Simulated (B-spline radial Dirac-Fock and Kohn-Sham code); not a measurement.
Internal conversion coefficients of Pu at 434 keV

Z = 94 (plutonium), transition energy 434 keV. Method: a Dirac-Hartree-Slater potential of the neutral atom with a Latter tail (no hole, which puts coefficients of high multipoles low close above an edge), finite nucleus with surface currents. Computed with a radial atomic solver. Subshells that would emit electrons below 1 keV are left out.

| subshell | electron energy (keV) | E5 | M1 | M3 | M4 | M5 |
| --- | --- | --- | --- | --- | --- | --- |
| K | 312.21 | 0.562 | 0.345 | 1.77 | 3.60 | 7.36 |
| L1 | 410.90 | 0.512 | 0.0601 | 0.569 | 1.63 | 4.72 |
| L2 | 411.73 | 2.68 | 0.00809 | 0.133 | 0.488 | 1.72 |
| L3 | 415.94 | 0.436 | 0.000271 | 0.127 | 0.866 | 4.65 |
| M1 | 428.07 | 0.158 | 0.0144 | 0.150 | 0.454 | 1.39 |
| M2 | 428.45 | 0.799 | 0.00218 | 0.0381 | 0.144 | 0.522 |
| M3 | 429.44 | 0.133 | 7.57e-05 | 0.0391 | 0.276 | 1.55 |
| M4 | 430.03 | 0.0328 | 1.87e-06 | 0.000746 | 0.00678 | 0.0476 |
| M5 | 430.23 | 0.0108 | 1.30e-06 | 0.000128 | 0.00348 | 0.0430 |
| total |  | 5.74 | 0.436 | 2.92 | 7.80 | 23.3 |

Q: For a pure M3 transition, what fraction of decays emits a photon?

A: 1/(1 + α) = 0.255 with the total α = 2.92; the total includes the outer subshells that are not listed.
